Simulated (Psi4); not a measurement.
C2H7AlO (SMILES [CH3][Al]([CH3])[OH]), singlet, geometry from GFN2-xTB (such geometries of metal compounds can be far from the true shape). Base run: MP2/def2-SVP (Psi4).

Here is a job for Psi4.
```
memory 2 GB

molecule {
0 1
Al    0.04367935   -0.01071840    0.02948782
C    -1.44752066   -1.34195573    0.04740224
H    -1.11874466   -2.31455965   -0.32848525
H    -2.30192831   -1.03442102   -0.55700306
H    -1.81385232   -1.51596260    1.06270237
C     0.01448756    1.69360541   -1.01483942
H     0.85812912    1.75048597   -1.70790879
H     0.09954629    2.56465910   -0.35957311
H    -0.89618418    1.81920068   -1.60203496
O     1.38167833   -0.33904782    0.93276771
H     2.14997442   -0.52757875    1.45144254
}

set {
  basis def2-svp
}

energy('mp2')
print_variables()
```

Each row names what was changed in the base input (with any setting that the change needs).

```json
[
 {"change": "base", "ΔE vs base (mEh)": "0.000", "MP2 correlation (Eh)": "-0.56190", "basis functions": "95", "core-seconds (rough)": "4"},
 {"change": "method = mp3", "ΔE vs base (mEh)": "-35.496", "MP2 correlation (Eh)": "-0.56190", "basis functions": "95", "core-seconds (rough)": "7"},
 {"change": "freeze_core = on", "ΔE vs base (mEh)": "19.270", "MP2 correlation (Eh)": "-0.54263", "basis functions": "95", "core-seconds (rough)": "3"},
 {"change": "puream = off", "ΔE vs base (mEh)": "-30.531", "MP2 correlation (Eh)": "-0.58144", "basis functions": "99", "core-seconds (rough)": "3"},
 {"change": "method = mp4", "ΔE vs base (mEh)": "-57.322", "MP2 correlation (Eh)": "-0.56220", "basis functions": "95", "core-seconds (rough)": "70"},
 {"change": "method = cepa(1)", "ΔE vs base (mEh)": "-46.884", "MP2 correlation (Eh)": "-0.56220", "basis functions": "95", "core-seconds (rough)": "30"},
 {"change": "method = mp2.5", "ΔE vs base (mEh)": "-17.748", "MP2 correlation (Eh)": "-0.56190", "basis functions": "95", "core-seconds (rough)": "5"},
 {"change": "method = dlpno-mp2", "ΔE vs base (mEh)": "0.183", "MP2 correlation (Eh)": "-0.56172", "basis functions": "95", "core-seconds (rough)": "5"},
 {"change": "method = lccd", "ΔE vs base (mEh)": "-53.229", "MP2 correlation (Eh)": "-0.56220", "basis functions": "95", "core-seconds (rough)": "30"},
 {"change": "scf_type = pk; mp2_type = conv", "ΔE vs base (mEh)": "-0.369", "MP2 correlation (Eh)": "-0.56220", "basis functions": "95", "core-seconds (rough)": "10"}
]
```
